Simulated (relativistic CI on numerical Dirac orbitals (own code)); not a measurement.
## Forbidden lines of Ds⁹¹⁺

These numbers are calculated, not measured: Dirac-Coulomb-Breit CI, KLI orbitals optimised for each configuration, model QED (radiative potential, 1s self-energy scaled to tabulated hydrogen-like ionisation energies), unscaled Slater integrals (own radial code, finite nucleus).

Configurations in the expansion (outside the closed core [Ne]): 3s2.3p6.3d, 3s2.3p5.3d2, 3s.3p6.3d2, 3s2.3p6.4s, 3s2.3p6.4p, 3s2.3p6.4d, 3s2.3p5.3d.4s, 3s2.3p6.4f, 3s2.3p5.3d.4p, 3p6.3d3, 3p5.3d4, 3p5.3d3.4s. Double excitations out of closed p, d and f shells are left out; levels of such configurations are missing from the list, as are those of other unlisted configurations, and high levels can miss mixing partners. These lack a partner that the ground configuration has and come out too high: 3s2.3p5.3d.4p.

| λ vac (Å) | Lower | Upper | Type | A (s⁻¹) | log gf |
| --- | --- | --- | --- | --- | --- |
| 4.6878 | 3s2.3p5.3d2 4D°_5/2 [8] | 3s2.3p5.3d2 4P°_1/2 [41] | E2 | 5.70e+09 | -4.43 |
| 4.6991 | 3s2.3p5.3d2 4G°_11/2 [23] | 3s2.3p5.3d2 2G°_9/2 [55] | M1 | 8.48e+10 | -2.55 |
| 4.7199 | 3s2.3p5.3d2 4G°_11/2 [23] | 3s2.3p5.3d2 4D°_7/2 [54] | E2 | 1.66e+10 | -3.35 |
| 4.7224 | 3s2.3p5.3d2 2H°_11/2 [11] | 3s2.3p5.3d2 2H°_9/2 [42] | E2 | 5.44e+09 | -3.74 |
| 4.7224 | 3s2.3p5.3d2 2H°_11/2 [11] | 3s2.3p5.3d2 2H°_9/2 [42] | M1 | 8.41e+10 | -2.55 |
| 4.7242 | 3s2.3p5.3d2 4D°_3/2 [12] | 3s2.3p5.3d2 4P°_1/2 [41] | M1 | 6.11e+09 | -4.39 |
| 4.7271 | 3s2.3p5.3d2 4P°_5/2 [13] | 3s2.3p5.3d2 4P°_1/2 [41] | E2 | 3.62e+09 | -4.61 |
| 4.7305 | 3s2.3p5.3d2 2G°_7/2 [14] | 3s2.3p5.3d2 2H°_9/2 [42] | M1 | 4.56e+09 | -3.82 |
| 4.7322 | 3s2.3p5.3d2 4F°_9/2 [25] | 3s2.3p5.3d2 2G°_9/2 [55] | E2 | 8.13e+09 | -3.56 |
| 4.7322 | 3s2.3p5.3d2 4F°_9/2 [25] | 3s2.3p5.3d2 2G°_9/2 [55] | M1 | 4.15e+10 | -2.86 |
| 4.7324 | 3s2.3p5.3d2 4G°_9/2 [9] | 3s2.3p5.3d2 4G°_7/2 [37] | M1 | 7.11e+10 | -2.72 |
| 4.7467 | 3s2.3p5.3d2 4F°_7/2 [10] | 3s2.3p5.3d2 4G°_7/2 [37] | M1 | 2.19e+10 | -3.23 |
| 4.7495 | 3s2.3p5.3d2 2D°_5/2 [24] | 3s2.3p5.3d2 4D°_7/2 [54] | M1 | 1.71e+10 | -3.34 |
| 4.7533 | 3s2.3p5.3d2 4F°_9/2 [25] | 3s2.3p5.3d2 4D°_7/2 [54] | E2 | 8.76e+09 | -3.62 |
| 4.7533 | 3s2.3p5.3d2 4F°_9/2 [25] | 3s2.3p5.3d2 4D°_7/2 [54] | M1 | 3.56e+10 | -3.02 |
| 4.7573 | 3s2.3p5.3d2 2S°_1/2 [15] | 3s2.3p5.3d2 4P°_1/2 [41] | M1 | 2.55e+10 | -3.76 |
| 4.7663 | 3s2.3p5.3d2 2G°_7/2 [16] | 3s2.3p5.3d2 2H°_9/2 [42] | E2 | 5.76e+09 | -3.71 |
| 4.7663 | 3s2.3p5.3d2 2G°_7/2 [16] | 3s2.3p5.3d2 2H°_9/2 [42] | M1 | 9.71e+09 | -3.48 |
| 4.7667 | 3s2.3p5.3d2 2F°_7/2 [26] | 3s2.3p5.3d2 4D°_7/2 [54] | M1 | 6.54e+09 | -3.75 |
| 4.7703 | 3s2.3p5.3d2 2G°_7/2 [14] | 3s2.3p5.3d2 4G°_7/2 [37] | M1 | 1.88e+10 | -3.29 |
| 4.7748 | 3s2.3p5.3d2 4D°_5/2 [17] | 3s2.3p5.3d2 4P°_1/2 [41] | E2 | 1.46e+10 | -4.00 |
| 4.7784 | 3s2.3p5.3d2 2G°_9/2 [18] | 3s2.3p5.3d2 2H°_9/2 [42] | E2 | 7.60e+09 | -3.58 |
| 4.7784 | 3s2.3p5.3d2 2G°_9/2 [18] | 3s2.3p5.3d2 2H°_9/2 [42] | M1 | 4.02e+10 | -2.86 |
| 4.7861 | 3s2.3p5.3d2 4D°_5/2 [17] | 3s2.3p5.3d2 4D°_3/2 [40] | M1 | 5.97e+10 | -3.09 |
| 4.7888 | 3s2.3p5.3d2 4S°_3/2 [19] | 3s2.3p5.3d2 4P°_1/2 [41] | E2 | 4.77e+09 | -4.48 |
| 4.7888 | 3s2.3p5.3d2 4S°_3/2 [19] | 3s2.3p5.3d2 4P°_1/2 [41] | M1 | 6.23e+10 | -3.37 |
| 4.8106 | 3s2.3p5.3d2 2F°_7/2 [28] | 3s2.3p5.3d2 2G°_9/2 [55] | M1 | 1.26e+10 | -3.36 |
| 4.8325 | 3s2.3p5.3d2 2F°_7/2 [28] | 3s2.3p5.3d2 4D°_7/2 [54] | M1 | 4.49e+10 | -2.90 |
| 4.8452 | 3s2.3p5.3d2 2D°_3/2 [20] | 3s2.3p5.3d2 4P°_1/2 [41] | M1 | 8.30e+09 | -4.23 |
| 4.8574 | 3s2.3p5.3d2 2F°_5/2 [21] | 3s2.3p5.3d2 2H°_9/2 [42] | E2 | 5.55e+09 | -3.71 |
| 4.8767 | 3s2.3p5.3d2 2P°_1/2 [22] | 3s2.3p5.3d2 4P°_1/2 [41] | M1 | 3.61e+10 | -3.59 |
| 4.8974 | 3s2.3p5.3d2 2D°_5/2 [30] | 3s2.3p5.3d2 4D°_7/2 [54] | M1 | 3.51e+10 | -3.00 |
| 4.8994 | 3s2.3p5.3d2 2F°_5/2 [21] | 3s2.3p5.3d2 4G°_7/2 [37] | M1 | 1.37e+10 | -3.40 |
| 25.280 | 3s2.3p5.3d2 4F°_7/2 [10] | 3s2.3p5.3d2 4F°_9/2 [25] | M1 | 5.69e+08 | -3.26 |
| 25.599 | 3s2.3p5.3d2 2G°_7/2 [5] | 3s2.3p5.3d2 2G°_7/2 [14] | M1 | 3.42e+08 | -3.57 |
| 25.687 | 3s2.3p6.3d 2D_3/2 [1] | 3s2.3p6.3d 2D_5/2 [6] | M1 | 6.14e+08 | -3.44 |
| 25.838 | 3s2.3p5.3d2 4G°_9/2 [9] | 3s2.3p5.3d2 4G°_11/2 [23] | M1 | 8.36e+08 | -3.00 |
| 25.839 | 3s2.3p5.3d2 4D°_3/2 [12] | 3s2.3p5.3d2 2D°_5/2 [24] | M1 | 4.47e+08 | -3.57 |
| 25.925 | 3s2.3p5.3d2 4P°_5/2 [13] | 3s2.3p5.3d2 2D°_5/2 [24] | M1 | 5.46e+08 | -3.48 |
| 25.964 | 3s2.3p5.3d2 2G°_7/2 [14] | 3s2.3p5.3d2 4F°_9/2 [25] | M1 | 2.90e+08 | -3.53 |
| 26.272 | 3s2.3p5.3d2 4F°_5/2 [4] | 3s2.3p5.3d2 4F°_7/2 [10] | M1 | 7.66e+08 | -3.20 |
| 26.308 | 3s2.3p5.3d2 4D°_3/2 [2] | 3s2.3p5.3d2 4D°_5/2 [8] | M1 | 6.32e+08 | -3.40 |
| 26.367 | 3s2.3p5.3d2 2P°_3/2 [7] | 3s2.3p5.3d2 4S°_3/2 [19] | M1 | 5.54e+08 | -3.64 |
| 26.745 | 3s2.3p5.3d2 2H°_11/2 [11] | 3s2.3p5.3d2 4G°_11/2 [23] | M1 | 2.82e+08 | -3.44 |
| 26.748 | 3s2.3p5.3d2 2G°_7/2 [5] | 3s2.3p5.3d2 4G°_9/2 [9] | M1 | 8.85e+08 | -3.02 |

Terms are leading LS components. Brackets give the number of a level in order of energy, since labels repeat. The list gives strong lines, with weight on those to low levels, among the lowest 200 of 570 levels, so that lines to higher ones, which can be the strongest, are missing. Levels whose partners in the same complex of configurations lie outside the list can be far off, and so can their lines. Rates are taken at the computed energies, electric ones in the length gauge.

At this charge energies of transitions that change n are usually good to better than 1 %, and those within a shell (Δn = 0) to a few per cent.

(1) From the table, what is the radiative lifetime of 3s2.3p5.3d2 4P°_1/2?

Results:

(1) The listed rates from this level add up to about 1.67e+11 s⁻¹, 99 % of its decay; with all channels τ = 5.91e-12 s.

LS names give the leading component of a level, which can be under half, so a name can repeat, a term be missing and a line seem to break the LS rules.

Timing: the calculation behind this took 0.47 s of wall time on one thread of Arm Neoverse V2. The host was shared, so the time is rough.
